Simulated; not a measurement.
Results of a calculation; reference values are marked as such.
Ni V, configuration [He] 2s2 2p5 3s2 3p6 3d7 (not the ground configuration).

Code: a radial shooting solver on a logarithmic mesh with Libxc functionals. Model: scalar-relativistic Kohn-Sham, LDA (Slater exchange, Perdew-Wang correlation), spin-polarised, spherical densities, finite nucleus; open shells are filled with parallel spins first; Fermi nuclear charge, rms radius 3.7757 fm.

Energy parts (hartree):
part                       energy
total                 -1482.12436
kinetic                1502.44122
electron-nucleus      -3498.55337
Hartree                 571.26519
exchange-correlation    -57.27740

Orbitals (lengths in bohr, moments of r in powers of bohr; r(90%) holds 90 % of the orbital's charge):
orbital,occ.,eigenvalue (hartree),r(90%)
1s up,1,-306.4288,0.0967
1s down,1,-306.2465,0.0967
2s up,1,-39.93351,0.375
2s down,1,-39.59947,0.375
2p up,3,-35.19793,0.346
2p down,2,-34.83597,0.347
3s up,1,-6.57465,1.07
3s down,1,-6.40765,1.08
3p up,3,-5.11981,1.13
3p down,3,-4.95420,1.14
3d up,5,-2.72521,1.31
3d down,2,-2.56531,1.35

The highest occupied level is 3d down at -69.806 eV. The spin density at the nucleus is -1.660 e/bohr^3 (1s -6.071, 2s 2.155, 3s 2.257).

Run time: the run behind this needed 0.11 s on one thread (processor not recorded).
